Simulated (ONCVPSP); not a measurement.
Building the ONCV potential for U (LDA (Perdew-Zunger), scalar-relativistic).

- Element: uranium
- Generator: ONCVPSP 4.0.1
- Type: optimised norm-conserving Vanderbilt (ONCV)
- Functional: LDA (Perdew-Zunger)
- Relativity: scalar-relativistic
- Frozen core: [Xe] 4f14 5d10
- Valence charge: 14
- Reference configuration: 5f3 6s2 6p6 6d1 (charge +2)
- Partial waves: 6s: rc 2.40 bohr, ncon 4, nbas 7, qcut 6.5 1/bohr, 2 projectors, debl 0.9 Ha; 6p: rc 3.00 bohr, ncon 3, nbas 7, qcut 5.3 1/bohr, 2 projectors, debl 0.9 Ha; 6d: rc 3.95 bohr, ncon 3, nbas 8, qcut 3.3 1/bohr, 2 projectors, debl 1.2 Ha; 5f: rc 1.45 bohr, ncon 3, nbas 8, qcut 11.8 1/bohr, 1 projector
- Local potential: polynomial inside 1.15 bohr (lpopt 3, dvloc0 -1 Ha)
- Core correction: polynomial model core, fcfact 0.3

In the s channel the program set the typed energies aside and used -2.252, 0.050 Ha. In the p channel the program set the typed energies aside and used -1.341, 0.050 Ha.

(1) Estimate the cutoffs (Ha) at which the residual kinetic energy of the hardest occupied pseudo-wave falls to 1 and 0.1 mHa per electron.

(2) Does the potential have ghost states?

(3) Which valence shell sets the plane-wave cutoff?

(4) Tests: 5f3 6s2 6p6 6d1 7s2; 5f3 6s2 6p6 6d1 7s1; 5f3 6s2 6p6 6d0; 5f3 6s2 6p6 6d1 7s1 7p1. Which has the largest error in its energy relative to the reference configuration, and how large is it?

Results:

(1) 49 Ha and 56 Ha.

(2) Ghosts flagged at negative energy: s at -187.0 eV, d at -27.2 eV, p at -20.5 eV; no localised positive-energy state flagged. A true bound ghost makes a file unfit for plane-wave use.

(3) 5f: 49 Ha for 1 mHa per electron, against 13 Ha for 6s.

(4) 5f3 6s2 6p6 6d0, with +29 meV (all-electron minus pseudo) on +18.36 eV.

The ONCVPSP run behind this took 5.1 s (wall time) on one thread (processor not recorded). Command: `oncvpsp.x < U.dat > U.out`.
